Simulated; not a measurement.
All-electron atom: Es2+ in [Rn] 5f11 (the NIST ground configuration).

Calculated with a radial shooting solver on a logarithmic mesh with Libxc functionals: scalar-relativistic Kohn-Sham, revPBE, spin-polarised, spherical densities, finite nucleus; open shells are filled with parallel spins first (spin-orbit coupling, left out, can overturn this in heavy ions); Fermi nuclear charge, rms radius 5.85 fm (estimated from 0.836 A^(1/3) + 0.57 fm).

Energy parts (eV):
| part | energy |
|---|---|
| total | -919595.17 |
| kinetic | 1117502.98 |
| electron-nucleus | -2359819.22 |
| Hartree | 337427.20 |
| exchange-correlation | -14706.14 |

Orbitals (lengths in bohr, moments of r in powers of bohr; <r^-3> diverges for s and p1/2; r(90%) holds 90 % of the orbital's charge):
\begin{tabular}{lrrrrrr}
orbital & occ. & eigenvalue (eV) & <r> & r(90%) & <r^2> & <r^-3> \\ \hline
1s down & 1 & -139004.3 & 0.01220 & 0.0228 & 0.0002114 & - \\
1s up & 1 & -139004.3 & 0.01220 & 0.0228 & 0.0002114 & - \\
2s up & 1 & -26762.99 & 0.05115 & 0.0802 & 0.003125 & - \\
2s down & 1 & -26762.97 & 0.05115 & 0.0802 & 0.003125 & - \\
2p up & 3 & -21616.81 & 0.04873 & 0.0799 & 0.002917 & 65320 \\
2p down & 3 & -21616.79 & 0.04873 & 0.0799 & 0.002917 & 65320 \\
3s up & 1 & -6922.971 & 0.1322 & 0.194 & 0.02005 & - \\
3s down & 1 & -6922.569 & 0.1322 & 0.194 & 0.02005 & - \\
3p up & 3 & -5518.068 & 0.1382 & 0.207 & 0.02219 & 16310 \\
3p down & 3 & -5517.639 & 0.1382 & 0.207 & 0.02219 & 16310 \\
3d up & 5 & -4432.983 & 0.1262 & 0.195 & 0.01861 & 1685 \\
3d down & 5 & -4432.645 & 0.1262 & 0.195 & 0.01860 & 1686 \\
4s up & 1 & -1846.651 & 0.2841 & 0.406 & 0.09106 & - \\
4s down & 1 & -1846.400 & 0.2841 & 0.406 & 0.09106 & - \\
4p up & 3 & -1389.023 & 0.3093 & 0.446 & 0.1085 & 4459 \\
4p down & 3 & -1388.819 & 0.3093 & 0.446 & 0.1085 & 4459 \\
4d up & 5 & -975.7006 & 0.3197 & 0.471 & 0.1174 & 426.0 \\
4d down & 5 & -975.4704 & 0.3197 & 0.471 & 0.1174 & 426.0 \\
4f up & 7 & -555.0885 & 0.3100 & 0.476 & 0.1117 & 98.00 \\
4f down & 7 & -554.7095 & 0.3100 & 0.476 & 0.1116 & 97.99 \\
5s up & 1 & -433.1818 & 0.5783 & 0.815 & 0.3738 & - \\
5s down & 1 & -431.9806 & 0.5778 & 0.814 & 0.3731 & - \\
5p up & 3 & -287.2001 & 0.6554 & 0.930 & 0.4820 & 1137 \\
5p down & 3 & -285.6594 & 0.6546 & 0.929 & 0.4809 & 1142 \\
5d up & 5 & -146.7068 & 0.7584 & 1.10 & 0.6531 & 90.92 \\
5d down & 5 & -144.9076 & 0.7576 & 1.10 & 0.6520 & 91.30 \\
6s up & 1 & -73.1615 & 1.275 & 1.81 & 1.817 & - \\
6s down & 1 & -71.5753 & 1.281 & 1.82 & 1.834 & - \\
6p up & 3 & -39.4973 & 1.612 & 2.34 & 2.929 & 170.0 \\
6p down & 3 & -38.3923 & 1.627 & 2.36 & 2.984 & 165.3 \\
5f up & 7 & -19.7420 & 1.134 & 1.83 & 1.588 & 10.58 \\
5f down & 4 & -18.0292 & 1.154 & 1.88 & 1.658 & 10.41 \\
7s up & 0 & -15.5865 & 3.278 & 4.68 & 11.97 & - \\
7s down & 0 & -15.3478 & 3.310 & 4.73 & 12.21 & - \\
6d up & 0 & -13.1767 & 2.663 & 4.08 & 8.233 & 5.429 \\
6d down & 0 & -12.7678 & 2.722 & 4.18 & 8.604 & 5.050 \\
7p up & 0 & -10.1438 & 4.283 & 6.10 & 20.41 & 20.45 \\
7p down & 0 & -10.0051 & 4.326 & 6.16 & 20.82 & 20.06 \\
\end{tabular}

The highest occupied level is 5f down at -18.029 eV. Summed over all electrons, <r^2> = 53.25 bohr^2, which gives a Langevin (diamagnetic) susceptibility term of -42.2 x 10^-6 cm^3/mol. The spin density at the nucleus is -8.78 e/bohr^3 (1s 0.02, 2s -1.87, 3s -14.30, 4s 13.70, 5s -46.74, 6s 40.42). The density falls to 0.001 e/bohr^3 at r = 3.53 bohr. Spin moment in Bohr magnetons: 3. For comparison, the ionisation energy in NIST's Atomic Spectra Database is 22.7 eV (semi-empirical). In exact Kohn-Sham theory the highest level is minus the ionisation energy, but local and semilocal functionals leave it too shallow, through self-interaction and a potential that decays too fast; potentials with the right tail come closer.

The run behind this took 0.49 s on one thread (processor not recorded).
